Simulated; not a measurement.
Ionisation ladder of holmium, from Ho44+ to Ho61+. Each ion is in the ground configuration listed by NIST, and IE = E(next ion) - E(this ion). Method: non-relativistic Kohn-Sham, TPSS, spin-polarised, spherical densities, point nucleus; open shells are filled with parallel spins first (spin-orbit coupling, left out, can overturn this in heavy ions); meta-GGA in the generalised Kohn-Sham scheme; relativity is left out, which matters for an element this heavy; computed with a radial shooting solver on a logarithmic mesh with Libxc functionals.

species	configuration	E (hartree)	IE, Delta-SCF (eV)	-e(HOMO) (eV)	HOMO	<r> HOMO (bohr)	IE, NIST (eV)	kind	error (eV)
Ho44+	[Ar] 3d5	-10534.0907	3620.9	3563.0	3d up	0.194	3592	theory	+28.9
Ho45+	[Ar] 3d4	-10401.0241	3737.5	3679.1	3d up	0.192	3760	theory	-22.5
Ho46+	[Ar] 3d3	-10263.6730	3855.1	3796.1	3d up	0.191	3880	theory	-24.9
Ho47+	[Ar] 3d2	-10122.0022	3973.4	3914.1	3d up	0.189	4009	theory	-35.6
Ho48+	[Ar] 3d1	-9975.9808	4092.5	4032.9	3d up	0.188	4131	theory	-38.5
Ho49+	[Ar]	-9825.5860	4422.5	4371.3	3p	0.216	4469	theory	-46.5
Ho50+	[Ne] 3s2 3p5	-9663.0623	4524.2	4473.5	3p down	0.215	4576	theory	-51.8
Ho51+	[Ne] 3s2 3p4	-9496.8005	4624.0	4574.6	3p down	0.214	4693	theory	-69.0
Ho52+	[Ne] 3s2 3p3	-9326.8727	4759.6	4707.2	3p up	0.212	4802	theory	-42.4
Ho53+	[Ne] 3s2 3p2	-9151.9599	4863.8	4811.9	3p up	0.211	5135	theory	-271.2
Ho54+	[Ne] 3s2 3p1	-8973.2169	4966.0	4915.4	3p up	0.210	5258	theory	-292.0
Ho55+	[Ne] 3s2	-8790.7188	5178.1	5135.3	3s	0.222	5494	theory	-315.9
Ho56+	[Ne] 3s1	-8600.4266	5287.3	5244.2	3s up	0.221	5611	theory	-323.7
Ho57+	[Ne]	-8406.1219	12404.7	12264.9	2p	0.0798	12495	theory	-90.3
Ho58+	[He] 2s2 2p5	-7950.2583	12682.5	12544.2	2p down	0.0793	12790	theory	-107.5
Ho59+	[He] 2s2 2p4	-7484.1842	12953.1	12819.8	2p down	0.0789	13116	theory	-162.9
Ho60+	[He] 2s2 2p3	-7008.1663	13330.4	13186.2	2p up	0.0782	13417	theory	-86.6
Ho61+	[He] 2s2 2p2	-6518.2849	13616.7	13474.1	2p up	0.0778	14639	theory	-1022.3

Reference values: NIST Atomic Spectra Database (exp. = measured, semi-emp. = semi-empirical, theory = theoretical value adopted there). The ionisation energy per charge of the ion left behind rises most, in proportion, at Ho57+ ([Ne]), from 92.760 to 213.87 eV. Relativity is left out here, which matters for elements this heavy. Open shells are spherical and high-spin; term and fine-structure splittings are not resolved.

Run times: 19 timed runs behind this took 0.04 to 0.1 s of wall time each (median 0.08 s), on one thread (processor not recorded).
